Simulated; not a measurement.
Input (r2SCAN0/def2-TZVPD):

Input:
```yaml
crystal:
  periodic: [false, false, false]
  atoms:
    - {symbol: Ag, position_ang: [-0.00000000, -0.00000000, -0.66703697]}
    - {symbol: Cl, position_ang: [0.00000000, 0.00000000, 1.84416103]}
basis:
  gaussian:
    orbitals: def2-TZVPD
hamiltonian:
  xc: {name: r2SCAN0}
total_charge: -1
magnetization: {spin_polarized: true, initial_magnetization: 1}
output: {forces: true}
```

Output:

```
Functional definition: r2SCAN0
integrals: 0.03 GiB planned
694 factors; their error is unknown
mean field: 0.36 GiB planned
mean field evaluation 1: about -16523.4821 eV, gradient 1.8e1 eV
mean field evaluation 2: about -16522.8474 eV, gradient 2.5e1 eV
mean field evaluation 4: about -16524.5660 eV, gradient 6.5e-1 eV
mean field evaluation 8: about -16524.6249 eV, gradient 4.8e-2 eV
mean field evaluation 16: about -16524.6249 eV, gradient 3.1e-5 eV
mean field -16524.62491812 eV, -607.2687649478 hartree, gradient 3.1e-5 eV, S^2 0.754035; 0 other end points of the search recorded, 0 dependent functions left out
the calculation of the forces begins
reference -16524.62494018 eV, -607.2687657586 hartree; 19, 18 occupied and 67, 68 virtual orbitals, 694 factors
Total energy: -16524.62494018 eV, -607.2687657586 hartree
Atom 0 at    -0.000000    -0.000000    -0.667037 Å, force     0.000000    -0.000000     0.181475 eV/Å
Atom 1 at     0.000000     0.000000     1.844161 Å, force    -0.000000    -0.000000    -0.181475 eV/Å
Dipole moment:    -0.000000     0.000000    -0.557202 e Å
```

The spin state was set by rule; other spins were not relaxed.
